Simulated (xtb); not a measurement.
C₄H₁₀Ga, charge +3, singlet, geometry from GFN2-xTB of the parent state (such geometries of metal compounds can be far from the true shape) (a state made from the parent by changing its charge); GFN0-xTB (xtb).

Input for xtb:
```
$ xtb mol.xyz --gfn 0 --chrg 3 --uhf 0 --json

# file mol.xyz
15

Ga    -0.06165786     0.01176005     0.13691187
C      1.66909608    -0.90750982     0.97669008
C      1.78074598    -2.36640149     0.56561244
H      1.56043898    -0.79232305     2.06129048
H      2.51939496    -0.31357011     0.62240419
H      1.87194044    -2.47910199    -0.51618546
H      0.92989129    -2.95379643     0.91461952
H      2.67964241    -2.78814035     1.01681932
C     -1.79398570     0.94519176    -0.68341230
C     -1.45537834     2.29066249    -1.30409025
H     -2.49524523     1.04233967     0.15336149
H     -2.19064808     0.23896438    -1.42173093
H     -0.74454729     2.19248551    -2.12653161
H     -1.05381448     2.98882992    -0.56776613
H     -2.36852758     2.72809334    -1.70934893
```

It wrote (shortened):

```
   ID    Z sym.   atoms
    1   31 Ga     1
    2    6 C      2, 3, 9, 10
    3    1 H      4-8, 11-15

           -------------------------------------------------
          |                Calculation Setup                |
           -------------------------------------------------

           -------------------------------------------------
          |                 G F N 0 - x T B                 |
           -------------------------------------------------

          ...................................................
          :                      SETUP                      :
          :.................................................:
          :  # basis functions                  46          :
          :  # atomic orbitals                  45          :
          :  # shells                           31          :
          :  # electrons                        26          :
          :  electronic temp.          300.0000000     K    :
          :  accuracy                    1.0000000          :
          :  -> integral cutoff          0.2500000E+02      :
          :  -> integral neglect         0.1000000E-07      :
          ...................................................

         :::::::::::::::::::::::::::::::::::::::::::::::::::::
         ::                     SUMMARY                     ::
         :::::::::::::::::::::::::::::::::::::::::::::::::::::
         :: total energy              -9.503189603119 Eh    ::
         :: gradient norm              0.091826556870 Eh/a0 ::
         :: HOMO-LUMO gap              1.509554753487 eV    ::
         ::.................................................::
         :: H0 energy                -14.241010088566 Eh    ::
         :: repulsion energy           0.215265831911 Eh    ::
         :: electrostat energy         4.524671002364 Eh    ::
         :: -> Gsolv                   0.000000000000 Eh    ::
         ::    -> Gsasa                0.000000000000 Eh    ::
         ::    -> Gshift               0.000000000000 Eh    ::
         :: dispersion energy         -0.002116348828 Eh    ::
         :: short-range corr.          0.000000000000 Eh    ::
         :: add. restraining           0.000000000000 Eh    ::
         :: total charge               3.000000000000 e     ::
         :::::::::::::::::::::::::::::::::::::::::::::::::::::

           -------------------------------------------------
          |                Property Printout                |
           -------------------------------------------------

    * Orbital Energies and Occupations

         #    Occupation            Energy/Eh            Energy/eV
      -------------------------------------------------------------
         1        2.0000           -0.6324592             -17.2101
         2        2.0000           -0.6311725             -17.1751
         3        2.0000           -0.6031485             -16.4125
         4        2.0000           -0.6028310             -16.4039
         5        2.0000           -0.5534448             -15.0600
         6        2.0000           -0.5532237             -15.0540
         7        2.0000           -0.5348161             -14.5531
         8        2.0000           -0.5344393             -14.5428
         9        2.0000           -0.5077732             -13.8172
        10        2.0000           -0.5075351             -13.8107
        11        2.0000           -0.5023670             -13.6701
        12        2.0000           -0.5021568             -13.6644
        13        2.0000           -0.4551380             -12.3849 (HOMO)
        14                         -0.3996629             -10.8754 (LUMO)
        15                         -0.3205565              -8.7228
        16                         -0.1861663              -5.0658
        17                         -0.1762422              -4.7958
        18                         -0.1563522              -4.2546
        19                         -0.1361443              -3.7047
        20                         -0.1278913              -3.4801
        21                         -0.1213258              -3.3014
        22                         -0.1031234              -2.8061
        23                         -0.0927923              -2.5250
        24                         -0.0900583              -2.4506
       ...                                ...                  ...
        45                          1.1353286              30.8939
      -------------------------------------------------------------
                  HL-Gap            0.0554751 Eh            1.5096 eV
             Fermi-level            0.0000000 Eh            0.0000 eV

     #   Z          covCN         q      C6AA      α(0)
     1  31 Ga       1.661     0.918   233.116    33.591
     2   6 C        3.645    -0.264    29.286     7.863
     3   6 C        3.758    -0.428    33.580     8.361
     4   1 H        0.924     0.313     0.670     1.280
     5   1 H        0.924     0.307     0.687     1.297
     6   1 H        0.924     0.348     0.583     1.194
     7   1 H        0.924     0.352     0.573     1.183
     8   1 H        0.924     0.412     0.455     1.054
     9   6 C        3.645    -0.264    29.288     7.863
    10   6 C        3.758    -0.429    33.586     8.362
    11   1 H        0.924     0.314     0.670     1.280
    12   1 H        0.924     0.308     0.685     1.295
    13   1 H        0.924     0.348     0.583     1.195
    14   1 H        0.924     0.352     0.574     1.185
    15   1 H        0.924     0.412     0.454     1.054

 Mol. C6AA /au·bohr⁶  :       2005.333583
 Mol. C8AA /au·bohr⁸  :      92799.688957
 Mol. α(0) /au        :         78.056373

Wiberg/Mayer (AO) data.
largest (>0.10) Wiberg bond orders for each atom

 ---------------------------------------------------------------------------
     #   Z sym  total        # sym  WBO       # sym  WBO       # sym  WBO
 ---------------------------------------------------------------------------
     1  31 Ga   1.200 --     9 C    0.504     2 C    0.504
     2   6 C    3.643 --     3 C    1.092     4 H    0.962     5 H    0.961
                             1 Ga   0.504
     3   6 C    3.973 --     2 C    1.092     7 H    0.969     6 H    0.968
                             8 H    0.919
     4   1 H    0.987 --     2 C    0.962
     5   1 H    0.987 --     2 C    0.961
     6   1 H    0.984 --     3 C    0.968
     7   1 H    0.984 --     3 C    0.969
     8   1 H    0.968 --     3 C    0.919
     9   6 C    3.643 --    10 C    1.092    11 H    0.962    12 H    0.962
                             1 Ga   0.504
    10   6 C    3.973 --     9 C    1.092    14 H    0.969    13 H    0.968
                            15 H    0.919
    11   1 H    0.987 --     9 C    0.962
    12   1 H    0.987 --     9 C    0.962
    13   1 H    0.984 --    10 C    0.968
    14   1 H    0.984 --    10 C    0.969
    15   1 H    0.968 --    10 C    0.919
 ---------------------------------------------------------------------------

Topologies differ in total number of bonds
Writing topology from bond orders to xtbtopo.mol

 dipole moment from electron density (au)
     X       Y       Z
  -0.2503   0.0605   0.5721  total (Debye):    1.595

           -------------------------------------------------
          | TOTAL ENERGY               -9.503189603119 Eh   |
          | GRADIENT NORM               0.091826556870 Eh/α |
          | HOMO-LUMO GAP               1.509554753487 eV   |
           -------------------------------------------------

normal termination of xtb
```
